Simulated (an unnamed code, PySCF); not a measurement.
This unnamed-code input computes a B3LYP/def2-TZVPD energy:

Unnamed-code input:
```yaml
crystal:
  periodic: [false, false, false]
  atoms:
    - {symbol: Si, position_ang: [-0.02555787, 0.00397546, 0.00616477]}
    - {symbol: C, position_ang: [1.72851112, -0.45237176, -0.46380781]}
    - {symbol: N, position_ang: [-0.37420800, -0.91840172, 1.42258296]}
    - {symbol: N, position_ang: [-0.95058033, -0.18760872, -1.43820569]}
    - {symbol: N, position_ang: [-0.36962410, 1.61651903, 0.48741171]}
    - {symbol: H, position_ang: [2.07189938, 0.14621797, -1.30941892]}
    - {symbol: H, position_ang: [2.41052992, -0.28313788, 0.37135299]}
    - {symbol: H, position_ang: [1.81039452, -1.50528691, -0.74927396]}
    - {symbol: H, position_ang: [-1.26715312, -0.83066235, 1.88247782]}
    - {symbol: H, position_ang: [-0.00020367, -1.84748930, 1.53247333]}
    - {symbol: H, position_ang: [-1.93738094, 0.01913174, -1.44415677]}
    - {symbol: H, position_ang: [-0.73055460, -0.92146402, -2.09257862]}
    - {symbol: H, position_ang: [-0.09483626, 1.95084051, 1.39628801]}
    - {symbol: H, position_ang: [-0.41506479, 2.35686410, -0.19314661]}
basis:
  gaussian:
    orbitals: def2-TZVPD
hamiltonian:
  xc: {name: B3LYP}
output: {forces: true}
```

Q: Write an input for the same energy in PySCF and say what it gives.

A: 
```python
from pyscf import gto, scf, dft

mol = gto.M(
    atom='''
    Si   -0.02555787    0.00397546    0.00616477
    C     1.72851112   -0.45237176   -0.46380781
    N    -0.37420800   -0.91840172    1.42258296
    N    -0.95058033   -0.18760872   -1.43820569
    N    -0.36962410    1.61651903    0.48741171
    H     2.07189938    0.14621797   -1.30941892
    H     2.41052992   -0.28313788    0.37135299
    H     1.81039452   -1.50528691   -0.74927396
    H    -1.26715312   -0.83066235    1.88247782
    H    -0.00020367   -1.84748930    1.53247333
    H    -1.93738094    0.01913174   -1.44415677
    H    -0.73055460   -0.92146402   -2.09257862
    H    -0.09483626    1.95084051    1.39628801
    H    -0.41506479    2.35686410   -0.19314661
    ''',
    basis='def2-tzvpd',
    charge=0,
    spin=0,
    verbose=4,
)

mf = dft.RKS(mol, xc='b3lyp').density_fit(auxbasis='def2-universal-jkfit')
mf.grids.level = 3
mf.conv_tol = 1e-9
mf.max_cycle = 100
mf.max_memory = 1500
mf.kernel()
if not mf.converged:
    mf = mf.newton()
    mf.kernel(mf.make_rdm1())
mf.analyze()
```
It gives -497.51993 Eh, and the unnamed code -497.51982 Eh, a difference of 0.11 mEh, from the treatment of integrals and grids.
